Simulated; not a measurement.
Consider the substitution at a C–Si bond: `F/C(Cl)=C\[SiH3]` + H–F → `F/C=C(\F)Cl` + SiH₄.

Computed with an electronic-structure code on PBE0-D4/def2-TZVP structures; ΔE is electronic, products minus reactants. CCSD(T)/CBS is the MP2 limit (def2-TZVPP, def2-QZVPP) plus CCSD(T) − MP2 in def2-TZVPP, frozen cores. This one scheme is used for every species. Double bonds are as drawn, so ΔE can hold a change between cis and trans. Functionals use def2-TZVPP.

(1) Is it downhill or uphill in electronic energy at CCSD(T)/CBS, and by how much? (Estimate.)

(2) What do these levels give: r2SCAN-D4, ωB97X-V, ωB97M-V, SCS-MP2/def2-TZVPP, CCSD(T)/def2-TZVPP, HF/CBS(def2)? (Best estimate.)

Largest T1 diagnostic among the species: 0.012.

## Answers

(1) The calculation gave: Uphill: ΔE = +28.3 kcal/mol.

(2) Computed: r2SCAN-D4 25.0, ωB97X-V 23.9, ωB97M-V 25.2, SCS-MP2/def2-TZVPP 27.7, CCSD(T)/def2-TZVPP 26.9, HF/CBS(def2) 22.0 kcal/mol.

The D4 term adds +1.9 kcal/mol with B3LYP and +1.1 kcal/mol with PBE0; it sums over pairs of atoms, weighted by their polarisabilities, and B3LYP, whose exchange is more repulsive, gets the larger term. From PBE to PBE0 (25 % exact exchange), in def2-TZVPP and without D4, ΔE moves by +1.4 kcal/mol. In def2-TZVPP, CCSD(T) changes the Hartree–Fock value by +4.8 kcal/mol (the triples alone add +0.5 kcal/mol) and MP2 changes it by +8.5 kcal/mol.

B3LYP here is the variant with VWN-RPA as its local correlation; programs differ in this.

Wall times of runs on species here (2 to 9 atoms): PBE0-D4/def2-TZVPP single point (4 runs), 0.15 to 2.1 s each; CCSD(T)/def2-TZVPP single point (4 runs), 0.25 to 78 s each. They ran on 2 to 4 threads of Arm Neoverse V2 (where recorded). Some hosts were shared with other jobs. The program was a development build.
